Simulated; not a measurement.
Results of a calculation; reference values are marked as such.
Species: the tantalum ion Ta3+. Configuration: [Xe] 4f14 5d2.

Level of theory: scalar-relativistic Kohn-Sham, r2SCAN, spin-polarised, spherical densities, finite nucleus; open shells are filled with parallel spins first (spin-orbit coupling, left out, can overturn this in heavy ions); meta-GGA in the generalised Kohn-Sham scheme; Fermi nuclear charge, rms radius 5.3507 fm (a radial shooting solver on a logarithmic mesh with Libxc functionals).

Energy parts (eV):
| part | energy |
|---|---|
| total | -424559.51 |
| kinetic | 466352.77 |
| electron-nucleus | -1046491.01 |
| Hartree | 164148.05 |
| exchange-correlation | -8569.32 |

Orbitals (lengths in bohr, moments of r in powers of bohr; <r^-3> diverges for s and p1/2; r(max) is where P^2 peaks):
1s up: occ. 1; eigenvalue (eV) -67465.72; <1/r> 85.40; <r^2> 0.0004789; r(max) 0.01168
1s down: occ. 1; eigenvalue (eV) -67465.73; <1/r> 85.40; <r^2> 0.0004789; r(max) 0.01168
2s up: occ. 1; eigenvalue (eV) -11640.30; <1/r> 19.97; <r^2> 0.007374; r(max) 0.06683
2s down: occ. 1; eigenvalue (eV) -11640.15; <1/r> 19.97; <r^2> 0.007374; r(max) 0.06683
2p up: occ. 3; eigenvalue (eV) -10202.27; <1/r> 18.15; <r^2> 0.006085; <r^-3> 18750; r(max) 0.05477
2p down: occ. 3; eigenvalue (eV) -10202.16; <1/r> 18.15; <r^2> 0.006085; <r^-3> 18750; r(max) 0.05477
3s up: occ. 1; eigenvalue (eV) -2697.902; <1/r> 7.404; <r^2> 0.04785; r(max) 0.1885
3s down: occ. 1; eigenvalue (eV) -2697.913; <1/r> 7.404; <r^2> 0.04785; r(max) 0.1885
3p up: occ. 3; eigenvalue (eV) -2268.129; <1/r> 6.845; <r^2> 0.04859; <r^-3> 4171; r(max) 0.1864
3p down: occ. 3; eigenvalue (eV) -2268.128; <1/r> 6.845; <r^2> 0.04859; <r^-3> 4171; r(max) 0.1864
3d up: occ. 5; eigenvalue (eV) -1765.718; <1/r> 6.462; <r^2> 0.04040; <r^-3> 537.1; r(max) 0.1521
3d down: occ. 5; eigenvalue (eV) -1765.654; <1/r> 6.462; <r^2> 0.04040; <r^-3> 537.1; r(max) 0.1521
4s up: occ. 1; eigenvalue (eV) -577.9614; <1/r> 3.130; <r^2> 0.2376; r(max) 0.4290
4s down: occ. 1; eigenvalue (eV) -577.8825; <1/r> 3.129; <r^2> 0.2377; r(max) 0.4290
4p up: occ. 3; eigenvalue (eV) -436.3596; <1/r> 2.849; <r^2> 0.2703; <r^-3> 956.6; r(max) 0.4495
4p down: occ. 3; eigenvalue (eV) -436.2961; <1/r> 2.849; <r^2> 0.2704; <r^-3> 956.2; r(max) 0.4495
4d up: occ. 5; eigenvalue (eV) -254.1491; <1/r> 2.530; <r^2> 0.3174; <r^-3> 105.3; r(max) 0.4616
4d down: occ. 5; eigenvalue (eV) -254.0670; <1/r> 2.530; <r^2> 0.3172; <r^-3> 105.3; r(max) 0.4617
4f up: occ. 7; eigenvalue (eV) -53.1715; <1/r> 2.002; <r^2> 0.5184; <r^-3> 17.23; r(max) 0.4426
4f down: occ. 7; eigenvalue (eV) -52.9128; <1/r> 2.010; <r^2> 0.5079; <r^-3> 17.35; r(max) 0.4424
5s up: occ. 1; eigenvalue (eV) -103.2374; <1/r> 1.206; <r^2> 1.366; r(max) 0.9907
5s down: occ. 1; eigenvalue (eV) -102.1968; <1/r> 1.215; <r^2> 1.349; r(max) 0.9878
5p up: occ. 3; eigenvalue (eV) -68.9701; <1/r> 1.018; <r^2> 1.858; <r^-3> 132.5; r(max) 1.124
5p down: occ. 3; eigenvalue (eV) -67.4243; <1/r> 1.030; <r^2> 1.820; <r^-3> 136.6; r(max) 1.117
5d up: occ. 2; eigenvalue (eV) -29.7933; <1/r> 0.7023; <r^2> 3.828; <r^-3> 7.778; r(max) 1.493
5d down: occ. 0; eigenvalue (eV) -27.2946; <1/r> 0.7137; <r^2> 3.783; <r^-3> 8.211; r(max) 1.464

The highest occupied level is 5d up at -29.793 eV. Summed over all electrons, <r^2> = 34.70 bohr^2, which gives a Langevin (diamagnetic) susceptibility term of -27.5 x 10^-6 cm^3/mol. The spin density at the nucleus is -12.06 e/bohr^3 (1s 0.05, 2s -1.13, 3s 0.45, 4s 1.58, 5s -13.00). The electron density at the nucleus is 1.394e+06 e/bohr^3 (large components only). Spin moment in Bohr magnetons: 2. For comparison, the ionisation energy in NIST's Atomic Spectra Database is 35 eV (theoretical). In exact Kohn-Sham theory the highest level is minus the ionisation energy, but local and semilocal functionals leave it too shallow, through self-interaction and a potential that decays too fast; potentials with the right tail come closer.

Cost: the calculation behind this took 0.25 s of wall time on one thread (processor not recorded).
